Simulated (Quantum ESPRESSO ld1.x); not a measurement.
Values are calculated unless marked as measured or tabulated.
Task: The fermium ion Fm3+, 97 electrons, occupied as [Rn] 5f9 7s1 7p1 (not the ground configuration). Level of theory: scalar-relativistic Kohn-Sham, BLYP, spin-unpolarised, spherical densities, point nucleus (ld1.x of Quantum ESPRESSO 7.5). Some entries of the table are withheld. Estimate them.

| orbital | occ. | eigenvalue (eV) | <r> (bohr) | <r^2> (bohr^2) |
|---|---|---|---|---|
| 1s | 2 | -143053.938 | 0.01196 | 0.0002038 |
| 2s | 2 | -27680.911 | 0.05020 | (1) |
| 2p | 6 | -22195.841 | 0.04811 | 0.002844 |
| 3s | 2 | -7205.613 | 0.1299 | 0.01936 |
| 3p | 6 | -5713.984 | 0.1364 | 0.02161 |
| 3d | 10 | -4596.985 | 0.1247 | 0.01815 |
| 4s | 2 | -1957.209 | 0.2790 | 0.08781 |
| 4p | 6 | -1472.492 | 0.3047 | 0.1054 |
| 4d | 10 | -1046.988 | 0.3149 | 0.1139 |
| 4f | 14 | -616.721 | 0.3046 | 0.1077 |
| 5s | 2 | -487.193 | 0.5652 | 0.3570 |
| 5p | 6 | -331.468 | 0.6414 | 0.4616 |
| 5d | 10 | -185.028 | 0.7374 | 0.6165 |
| 6s | 2 | -103.205 | 1.208 | (2) |
| 6p | 6 | -64.202 | 1.481 | 2.455 |
| 5f | 9 | -50.210 | 0.9987 | 1.182 |
| 7s | 1 | -29.538 | 2.723 | 8.222 |
| 7p | 1 | -20.846 | 3.408 | 12.88 |

Result: 
(1) 2s <r^2> (bohr^2): 0.003013
(2) 6s <r^2> (bohr^2): 1.625

Timing: the run behind this took 1.5 s of wall time on one thread (processor not recorded).
